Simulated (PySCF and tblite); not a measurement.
The numbers below are computed, except where a source is named.
Bond rotations in several molecules: saddles from GFN2-xTB searches, energies revPBE/pcSseg-1 + D3(BJ) // GFN2-xTB, GFN2-xTB thermal terms, Eyring rates at 298.15 K with equivalent paths and no tunnelling (PySCF, tblite). ΔE(end) is the energy of the other minimum.

Q: Order these motions by free-energy barrier at 298.15 K, lowest first.
A. [CH3:1][NH:2]/[C:3]([CH3:4])=[CH:5]/[C:6]([CH3:7])=[S:8]: rotation about the C3–C5 bond (torsion N2–C3–C5–C6 from -180° to -17°, rising)
B. [O:1]=[C:2]([OH:3])[c:4]1[cH:5][o:6][c:7]([SH:8])[cH:9]1: rotation about the C2–O3 bond (torsion O1–C2–O3–H from 0° to 180°, rising)
C. [CH2:1]=[C:2]([O:3][CH3:4])[Se:5][Se:6][CH3:7]: rotation about the Se5–Se6 bond (torsion C2–Se5–Se6–C7 from -88° to 88°, rising)
D. [H]/[N:1]=[CH:2]\[c:3]1[cH:4][cH:5][cH:6][cH:7][c:8]1[OH:9]: rotation about the C8–O9 bond (torsion C3–C8–O9–H from 180° to 354°, rising)

A: D (3.7 kcal/mol), C (7.3 kcal/mol), B (11.4 kcal/mol), A (27.9 kcal/mol).

Q: Give the values.

A: 
```
                                                   molecule                                                                            motion  ΔE‡ (kcal/mol)   ΔG‡  ΔE(end)   k (s⁻¹)
[H]/[N:1]=[CH:2]\[c:3]1[cH:4][cH:5][cH:6][cH:7][c:8]1[OH:9]      rotation about the C8–O9 bond (torsion C3–C8–O9–H from 180° to 354°, rising)             4.4   3.7      1.3  2.3×10¹⁰
             [CH2:1]=[C:2]([O:3][CH3:4])[Se:5][Se:6][CH3:7]  rotation about the Se5–Se6 bond (torsion C2–Se5–Se6–C7 from -88° to 88°, rising)             6.5   7.3     same   5.7×10⁷
   [O:1]=[C:2]([OH:3])[c:4]1[cH:5][o:6][c:7]([SH:8])[cH:9]1        rotation about the C2–O3 bond (torsion O1–C2–O3–H from 0° to 180°, rising)            12.5  11.4      5.8   5.2×10⁴
   [CH3:1][NH:2]/[C:3]([CH3:4])=[CH:5]/[C:6]([CH3:7])=[S:8]    rotation about the C3–C5 bond (torsion N2–C3–C5–C6 from -180° to -17°, rising)            29.5  27.9      3.8  4.2×10⁻⁸
```

Such barriers can be off by 1 to 3 kcal/mol. Paths on which GFN2-xTB and DFT differ by 4 kcal/mol or more were left out.

For scale, the study of [H]/N=C\c1ccccc1O took 2.5 min on 1 thread of Intel Xeon @ 2.80GHz (shared host) (rough), peak memory 0.71 GiB, launched as `OMP_NUM_THREADS=1 python ens_run.py task.json out`.
